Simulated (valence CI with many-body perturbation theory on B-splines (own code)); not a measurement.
The numbers below are computed, except where a source is named.
Energy levels of Hs²⁵⁺

Method: relativistic CI+MBPT: five valence electrons over a frozen Dirac-Fock core [Xe] 4f14 5d10, a basis of 7 s, 7 p, 7 d, 7 f, 4 g, 2 h functions for each j, with the one-electron correlation potential Σ1 (screened to all orders), the two-electron term Σ2, the three-electron term Σ3, Breit, model QED; selected single and double excitations, second order for the rest, scaled by the run's own slope (own B-spline code, finite nucleus).

No measured levels were compared; by estimate terms of the open shell hold to a few per cent of their energy, and close levels can change places; configurations with another count of f electrons can be misplaced by thousands of cm⁻¹. Core correlation moves these levels by up to 14000 cm⁻¹, and in measured spectra 5 to 20 % of such shifts remained as error; rates that hang on mixing are uncertain with them. Among the levels kept, up to 360 cm⁻¹ of a level comes from second order outside the variational space, and about a tenth of that is noise between levels of different J, which matters for small intervals. The start configuration was taken from a lighter ion of the sequence.

Levels 1 to 45 of 49, with energies above the lowest level, (5f5/2^3 6s^2) J=9/2. "Leading %" is the weight of the configuration and term that name the level; weights of strongly mixed levels are sums over their largest components and can fall short. In the jj column 3d3/2^4 stands for four electrons in 3d with j = 3/2.

```csv
No.,Configuration,Term,J,E (eV),Leading %,g,Second component,Leading jj
1,5f3 6s2,4I°,9/2,0.000,64,0.803,29 % 5f3 6s2 2H°,5f5/2^3 6s^2 (95 %)
2,5f3 6s2,2D°,3/2,2.874,40,0.782,37 % 5f3 6s2 4F°,5f5/2^3 6s^2 (95 %)
3,5f4 6s,6I,7/2,4.630,58,0.565,32 % 5f4 6s 4H,5f5/2^4 6s (82 %)
4,5f3 6s2,4G°,5/2,4.703,46,0.786,30 % 5f3 6s2 2F°,5f5/2^3 6s^2 (90 %)
5,5f3 6s2,4I°,11/2,5.446,88,0.977,10 % 5f3 6s2 2H°,5f5/2^2 5f7/2 6s^2 (97 %)
6,5f4 6s,6I,9/2,6.158,38,0.914,23 % 5f4 6s 4H,5f5/2^4 6s (78 %)
7,5f3 6s2,2G°,9/2,7.155,35,1.004,26 % 5f3 6s2 4I°,5f5/2^2 5f7/2 6s^2 (94 %)
8,5f4 6s,4F,3/2,7.562,40,0.580,20 % 5f4 6s 6G,5f5/2^4 6s (91 %)
9,5f3 6s2,4I°,13/2,8.030,46,1.023,45 % 5f3 6s2 2K°,5f5/2^2 5f7/2 6s^2 (86 %)
10,5f3 6s2,4F°,5/2,8.068,65,0.985,17 % 5f3 6s2 2D°,5f5/2^2 5f7/2 6s^2 (96 %)
11,5f4 6s,4F,5/2,8.082,23,1.173,18 % 5f4 6s 4D,5f5/2^4 6s (88 %)
12,5f3 6s2,4S°,3/2,8.111,39,1.315,29 % 5f3 6s2 4F°,5f5/2^2 5f7/2 6s^2 (96 %)
13,5f3 6s2,2G°,7/2,8.368,50,0.999,25 % 5f3 6s2 4F°,5f5/2^2 5f7/2 6s^2 (97 %)
14,5f3 6s2,4G°,7/2,9.463,58,1.069,24 % 5f3 6s2 4F°,5f5/2^2 5f7/2 6s^2 (92 %)
15,5f3 6s2,2K°,15/2,9.567,43,1.044,36 % 5f3 6s2 2L°,5f5/2^2 5f7/2 6s^2 (88 %)
16,5f4 6s,6I,11/2,9.807,69,1.040,15 % 5f4 6s 4H,5f5/2^3 5f7/2 6s (84 %)
17,5f4 6s,6I,9/2,10.302,43,0.942,14 % 5f4 6s 2H,5f5/2^3 5f7/2 6s (70 %)
18,5f3 6s2,4D°,5/2,10.496,39,1.118,32 % 5f3 6s2 2D°,5f5/2^2 5f7/2 6s^2 (94 %)
19,5f3 6s2,4D°,1/2,10.504,60,0.251,38 % 5f3 6s2 2P°,5f5/2^2 5f7/2 6s^2 (97 %)
20,5f3 6s2,4D°,3/2,10.518,44,1.062,33 % 5f3 6s2 2D°,5f5/2^2 5f7/2 6s^2 (91 %)
21,5f3 6s2,2H°,11/2,10.685,40,1.052,39 % 5f3 6s2 2I°,5f5/2^2 5f7/2 6s^2 (92 %)
22,5f4 6s,6F,1/2,10.869,70,-0.429,26 % 5f4 6s 4D,5f5/2^3 5f7/2 6s (94 %)
23,5f4 6s,4G,7/2,11.286,28,0.963,19 % 5f4 6s 6I,5f5/2^3 5f7/2 6s (83 %)
24,5f3 6s2,2H°,9/2,11.446,30,1.105,27 % 5f3 6s2 4G°,5f5/2^2 5f7/2 6s^2 (76 %)
25,5f4 6s,6F,3/2,11.532,39,0.732,28 % 5f4 6s 6G,5f5/2^3 5f7/2 6s (92 %)
26,5f4 6s,6I,13/2,11.605,47,1.066,28 % 5f4 6s 4K,5f5/2^3 5f7/2 6s (75 %)
27,5f4 6s,6G,5/2,11.891,43,0.903,24 % 5f4 6s 4G,5f5/2^3 5f7/2 6s (94 %)
28,5f3 6s2,4I°,13/2,12.421,53,1.031,41 % 5f3 6s2 2K°,5f5/2 5f7/2^2 6s^2 (87 %)
29,5f4 6s,4K,15/2,12.446,33,1.069,22 % 5f4 6s 6I,5f5/2^3 5f7/2 6s (84 %)
30,5f4 6s,4I,9/2,12.455,43,1.009,14 % 5f4 6s 4G,5f5/2^3 5f7/2 6s (96 %)
31,5f4 6s,6F,7/2,12.464,38,1.279,22 % 5f4 6s 4F,5f5/2^3 5f7/2 6s (88 %)
32,5f4 6s,4P,1/2,12.566,44,2.644,38 % 5f4 6s 6D,5f5/2^4 6s (83 %)
33,5f4 6s,6S,5/2,12.720,30,1.516,27 % 5f4 6s 4P,5f5/2^3 5f7/2 6s (87 %)
34,5f4 6s,4K,11/2,12.858,48,0.900,28 % 5f4 6s 4I,5f5/2^3 5f7/2 6s (91 %)
35,5f4 6s,4K,17/2,13.248,30,1.104,21 % 5f4 6s 2L,5f5/2^3 5f7/2 6s (86 %)
36,5f4 6s,4L,13/2,13.642,42,0.928,17 % 5f4 6s 2K,5f5/2^3 5f7/2 6s (85 %)
37,5f4 6s,2G,7/2,13.797,32,0.964,20 % 5f4 6s 6G,5f5/2^3 5f7/2 6s (81 %)
38,5f3 6s2,2H°,9/2,13.844,40,1.074,27 % 5f3 6s2 4F°,5f5/2 5f7/2^2 6s^2 (94 %)
39,5f4 6s,4F,3/2,13.941,34,0.588,33 % 5f4 6s 2D,5f5/2^3 5f7/2 6s (90 %)
40,5f4 6s,4M,15/2,13.966,37,0.952,30 % 5f4 6s 2L,5f5/2^3 5f7/2 6s (92 %)
41,5f3 6s2,4F°,7/2,14.180,46,1.075,41 % 5f3 6s2 2G°,5f5/2 5f7/2^2 6s^2 (93 %)
42,5f3 6s2,4I°,15/2,14.205,51,1.076,45 % 5f3 6s2 2L°,5f5/2 5f7/2^2 6s^2 (77 %)
43,5f4 6s,4G,5/2,14.302,40,0.910,15 % 5f4 6s 4F,5f5/2^3 5f7/2 6s (89 %)
44,5f4 6s,4G,11/2,14.402,28,1.185,16 % 5f4 6s 6F,5f5/2^3 5f7/2 6s (77 %)
45,5f3 6s2,2H°,11/2,14.450,67,1.086,13 % 5f3 6s2 4G°,5f5/2 5f7/2^2 6s^2 (90 %)
```

Where two levels of one J and parity lie close, their mixing, g and order are uncertain.

The ionisation energy to 5f3 6s 5I°_4 of the next ion comes out as 631.9 eV. All 49 levels together are meant to be complete up to 15.047 eV.

Run time: the calculation behind this took 25 min on one thread of Intel Xeon at 2.3 GHz. The host was shared with other jobs, which can slow a run.
